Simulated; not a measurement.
Values are calculated unless marked as measured or tabulated.
Exchange energies: the exact (Fock) value of the Kohn-Sham orbitals and density-functional approximations, as 100 (|E| - |E exact|)/|E exact|, negative where the magnitude is too small. Species: Cd+ [Kr] 4d10 5s1; Re2+ [Xe] 4f14 5d5; Mc [Rn] 5f14 6d10 7s2 7p3. Code: a radial shooting solver on a logarithmic mesh with Libxc functionals. Model: non-relativistic Kohn-Sham, exchange-only B88, spin-polarised, spherical densities, point nucleus. Every spin shell is full or empty, so the densities are truly spherical. Functionals are evaluated on that one density, not self-consistently.

| functional | Cd+ | Re2+ | Mc |
|---|---|---|---|
| exact (hartree) | -148.609 | -309.630 | -620.405 |
| LDA | -4.91 | -3.83 | -3.26 |
| revPBE | -0.26 | -0.16 | -0.30 |
| PW91 | +0.01 | +0.14 | 0.00 |
| PW86 | -0.15 | -0.27 | -0.54 |
| SOGGA | -2.29 | -1.76 | -1.59 |
| TPSS | -0.25 | -0.32 | -0.54 |
| revTPSS | -0.89 | -0.82 | -0.90 |
| SCAN | +0.19 | +0.13 | -0.08 |
| r2SCAN | -0.08 | -0.10 | -0.29 |

Time and hardware: 3 timed runs behind this took 0.2 to 0.34 s of wall time each, on one thread (processor not recorded).
